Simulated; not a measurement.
Reaction (ligand exchange at the Si–C bond): `CC(C)(C)C[Si](Cl)(Cl)Cl` + `C=CS` → `C=CS[Si](Cl)(Cl)Cl` + `CC(C)(C)C`

Calculated with an electronic-structure code (gas phase, PBE0-D4/def2-TZVP geometries, no zero-point term in ΔE). CCSD(T)/CBS adds triple-zeta CCSD(T) − MP2 to the extrapolated MP2 energy (def2 sets, frozen cores). This one scheme is used for every species. DFT in def2-TZVPP. B3LYP here is the variant with VWN-RPA as its local correlation; programs differ in this. Each species was taken in one conformer, which may not be the lowest.

`CC(C)(C)C[Si](Cl)(Cl)Cl`:

Z-matrix (Å, degrees):
```
C
C 1 1.526
H 1 1.091 2 111.9
H 1 1.093 2 110.0 3 -119.7
H 1 1.093 2 111.4 3 120.8
C 2 1.529 1 108.8 3 175.7
C 2 1.526 1 109.6 3 56.8
C 2 1.539 1 111.2 3 -66.6
H 6 1.094 2 111.2 1 -179.5
H 6 1.093 2 110.6 1 -59.7
H 6 1.094 2 111.2 1 60.2
H 7 1.093 2 111.4 1 -177.6
H 7 1.093 2 110.0 1 62.9
H 7 1.091 2 111.9 1 -56.8
Si 8 1.855 2 124.2 1 61.4
H 8 1.098 2 109.3 1 -61.3
H 8 1.098 2 109.3 1 -176.0
Cl 15 2.042 8 114.0 2 62.1
Cl 15 2.045 8 106.6 2 -179.9
Cl 15 2.042 8 114.0 2 -61.9
```

`C=CS`:

```xyz
7

C     0.276    0.521   -0.977
C     0.132   -0.220    0.114
S    -1.115    0.053    1.313
H    -0.380    1.355   -1.203
H     1.069    0.305   -1.682
H     0.801   -1.049    0.316
H    -0.783   -0.965    2.118
```

`C=CS[Si](Cl)(Cl)Cl`:

Z-matrix (Å, degrees):
```
Si
Cl 1 2.028
Cl 1 2.033 2 109.2
S 1 2.108 2 104.1 3 -121.3
Cl 1 2.032 2 109.5 3 117.6
C 4 1.760 1 105.9 2 -178.4
C 6 1.325 4 130.5 1 -4.2
H 6 1.086 4 109.2 1 175.9
H 7 1.083 6 119.2 4 179.9
H 7 1.082 6 123.9 4 -0.1
```

`CC(C)(C)C`:

Z-matrix (Å, degrees):
```
C
C 1 1.526
H 1 1.094 2 111.0
H 1 1.094 2 111.1 3 120.0
H 1 1.094 2 111.0 3 -120.0
C 2 1.526 1 109.5 3 -179.9
C 2 1.526 1 109.5 3 60.1
C 2 1.526 1 109.5 3 -59.9
H 6 1.094 2 111.0 1 60.1
H 6 1.094 2 111.0 1 -179.9
H 6 1.094 2 111.0 1 -59.9
H 7 1.094 2 111.1 1 -180.0
H 7 1.094 2 111.0 1 60.0
H 7 1.094 2 111.1 1 -59.9
H 8 1.094 2 111.0 1 -180.0
H 8 1.094 2 111.0 1 60.0
H 8 1.094 2 111.0 1 -60.0
```

```
             level  ΔE (kJ/mol)  difference from CCSD(T)/CBS
            PBE-D4        -54.7                         -3.1
         r2SCAN-D4        -54.3                         -2.7
           PBE0-D4        -53.2                         -1.6
          B3LYP-D4        -53.3                         -1.7
           ωB97X-V        -48.3                          3.3
           ωB97M-V        -48.1                          3.5
            B2PLYP        -54.2                         -2.6
               PBE        -56.0                         -4.4
            r2SCAN        -55.9                         -4.3
              PBE0        -55.0                         -3.4
             B3LYP        -54.5                         -2.9
     HF/def2-TZVPP        -53.5                         -1.9
    MP2/def2-TZVPP        -52.8                         -1.2
SCS-MP2/def2-TZVPP        -51.6                          0.0
   CCSD/def2-TZVPP        -47.0                          4.6
CCSD(T)/def2-TZVPP        -47.7                          3.9
     HF/def2-QZVPP        -53.3                         -1.7
    MP2/def2-QZVPP        -54.9                         -3.3
SCS-MP2/def2-QZVPP        -53.6                         -2.0
      HF/CBS(def2)        -53.3                         -1.7
     MP2/CBS(def2)        -56.7                         -5.1
    CCSD/CBS(def2)        -50.8                          0.8
       CCSD(T)/CBS        -51.6                            0
```

Largest T1 diagnostic among the species: 0.012.

CCSD(T)/CBS has its own doubt, a few kJ/mol and more with outer-core shells, so smaller differences from it don't rank the levels.

Wall-clock times of runs on species here (7 to 20 atoms): PBE0-D4/def2-TZVPP single point (4 runs), 0.75 to 15 s each on 2 to 4 threads, plus one NVIDIA H100 GPU for 3 of the runs; PBE-D4/def2-TZVPP single point (4 runs), 0.7 to 15 s each on 2 to 4 threads, plus one NVIDIA H100 GPU for 3 of the runs; r2SCAN-D4/def2-TZVPP single point (4 runs), 1.1 to 18 s each on 2 to 4 threads, plus one NVIDIA H100 GPU for 3 of the runs; wB97M-V/def2-TZVPP single point (4 runs), 2.1 to 16 s each on 2 to 4 threads, plus one NVIDIA H100 GPU for 3 of the runs; PBE0-D4/def2-TZVP vibrational analysis, 20 s on 4 threads; CCSD(T)/def2-QZVPP single point, 5.6 min on 4 threads. They ran on AMD EPYC 7R13 or Intel Xeon Platinum 8488C. The hosts and some GPUs were shared with other jobs. The program was a development build.
